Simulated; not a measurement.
## What each rung costs, and what it gives

Saddle point of C₂H₉Cl₃NSi₂, doublet (SiCl₃ ([Cl][Si]([Cl])[Cl]) + C₂H₉NSi (CN(C)[SiH3]) → C₂H₈NSi ([CH2][N]([CH3])[SiH3]) + SiHCl₃ ([Cl][SiH]([Cl])[Cl]); bonds formed: H1–Si6; bonds broken: H1–C2), PBE0-D4/def2-TZVP structure:

H1  (-0.905, -0.125, 1.145)
C2  (-1.171, -0.697, -0.242)
N3  (-0.167, -0.259, -1.087)
C4  (-0.291, 1.100, -1.575)
Si5  (1.377, -1.066, -1.152)
Si6  (-0.249, 0.460, 2.553)
Cl7  (0.789, 2.201, 2.174)
Cl8  (1.104, -0.918, 3.260)
Cl9  (-1.594, 0.851, 4.056)
H10  (-2.158, -0.277, -0.433)
H11  (-1.159, -1.759, -0.012)
H12  (0.465, 1.296, -2.338)
H13  (-1.277, 1.246, -2.029)
H14  (-0.167, 1.837, -0.772)
H15  (1.950, -0.810, -2.497)
H16  (2.334, -0.571, -0.125)
H17  (1.118, -2.509, -0.927)
(Å)

Barriers are electronic and count from the start structure reached by relaxing down the imaginary mode. Spin–orbit coupling is left out.

Computed with an electronic-structure code (basis: as named in each row); correlated methods freeze the cores; orbitals are unrestricted. B3LYP uses VWN-RPA correlation. Extrapolation: Hartree–Fock as exp(−7.88 √X), correlation as X^−2.97.

Times are rough, for one single point on 11 threads of a shared host (AMD EPYC 7R13), with one NVIDIA H100 (or a share of it) where marked.

The estimate by CCSD(T) at an estimated basis limit (MP2 extrapolated from triple and quadruple zeta, plus CCSD(T) − MP2 in triple zeta) is 19.51 kcal/mol.

```json
{"method": "HF", "basis": "STO-3G", "time (s)": "under 1", "barrier (kcal/mol)": "34.76", "method less estimate": "15.25"}
{"method": "PBE-D4", "basis": "STO-3G", "time (s)": "under 1", "barrier (kcal/mol)": "25.35", "method less estimate": "5.84"}
{"method": "SPW92", "basis": "def2-SVP", "time (s)": "1", "barrier (kcal/mol)": "17.42", "method less estimate": "-2.08"}
{"method": "PBE-D4", "basis": "def2-SVP", "time (s)": "2", "barrier (kcal/mol)": "15.35", "method less estimate": "-4.15"}
{"method": "B3LYP-D4", "basis": "6-31G", "time (s)": "2", "barrier (kcal/mol)": "24.43", "method less estimate": "4.92"}
{"method": "PBE0-D4", "basis": "def2-SVP", "time (s)": "3", "barrier (kcal/mol)": "18.18", "method less estimate": "-1.33"}
{"method": "PBE-D4", "basis": "def2-TZVPP", "time (s)": "3 (H100)", "barrier (kcal/mol)": "13.87", "method less estimate": "-5.63"}
{"method": "BLYP-D4", "basis": "def2-TZVPP", "time (s)": "3 (H100)", "barrier (kcal/mol)": "13.24", "method less estimate": "-6.27"}
{"method": "r2SCAN-D4", "basis": "def2-TZVPP", "time (s)": "3 (H100)", "barrier (kcal/mol)": "15.19", "method less estimate": "-4.32"}
{"method": "CAM-B3LYP-D4", "basis": "def2-TZVPP", "time (s)": "3 (H100)", "barrier (kcal/mol)": "15.35", "method less estimate": "-4.15"}
{"method": "B3LYP-D4", "basis": "def2-TZVPP", "time (s)": "3 (H100)", "barrier (kcal/mol)": "14.56", "method less estimate": "-4.95"}
{"method": "PBE0-D4", "basis": "def2-TZVPP", "time (s)": "3 (H100)", "barrier (kcal/mol)": "16.15", "method less estimate": "-3.36"}
{"method": "SPW92", "basis": "def2-TZVPP", "time (s)": "4 (H100)", "barrier (kcal/mol)": "15.92", "method less estimate": "-3.59"}
{"method": "BHLYP-D4", "basis": "def2-TZVPP", "time (s)": "4 (H100)", "barrier (kcal/mol)": "16.88", "method less estimate": "-2.62"}
{"method": "wB97X-V", "basis": "def2-TZVPP", "time (s)": "4 (H100)", "barrier (kcal/mol)": "17.27", "method less estimate": "-2.23"}
{"method": "B2PLYP", "basis": "def2-TZVPP", "time (s)": "4 (H100)", "barrier (kcal/mol)": "14.56", "method less estimate": "-4.95"}
{"method": "PBE-QIDH", "basis": "def2-TZVPP", "time (s)": "4 (H100)", "barrier (kcal/mol)": "18.94", "method less estimate": "-0.56"}
{"method": "B97M-V", "basis": "def2-TZVPP", "time (s)": "4 (H100)", "barrier (kcal/mol)": "14.22", "method less estimate": "-5.29"}
{"method": "r2SCAN0-D4", "basis": "def2-TZVPP", "time (s)": "4 (H100)", "barrier (kcal/mol)": "17.08", "method less estimate": "-2.43"}
{"method": "CCSD(T)", "basis": "def2-SVP", "time (s)": "4 (H100)", "barrier (kcal/mol)": "20.84", "method less estimate": "1.33"}
{"method": "wB97M-V", "basis": "def2-TZVPP", "time (s)": "4 (H100)", "barrier (kcal/mol)": "18.95", "method less estimate": "-0.56"}
{"method": "RPA on PBE", "basis": "def2-TZVPP", "time (s)": "4 (H100)", "barrier (kcal/mol)": "19.88", "method less estimate": "0.37"}
{"method": "MP2", "basis": "def2-QZVPP", "time (s)": "5 (H100)", "barrier (kcal/mol)": "23.18", "method less estimate": "3.67"}
{"method": "wB97M-V", "basis": "def2-SVP", "time (s)": "8", "barrier (kcal/mol)": "20.67", "method less estimate": "1.16"}
{"method": "CCSD(T)", "basis": "def2-TZVPP", "time (s)": "53 (H100)", "barrier (kcal/mol)": "19.35", "method less estimate": "-0.16"}
```

All methods are single points on the PBE0-D4 structures.

T1 diagnostic: at most 0.015. ⟨S²⟩ of the unrestricted Hartree–Fock references: 0.76 to 0.78 (a pure state has 0.75).

Radical steps of this kind take place in plasma deposition and etching.

Labels in which every atom is bracketed show which atoms are joined, not bond orders.
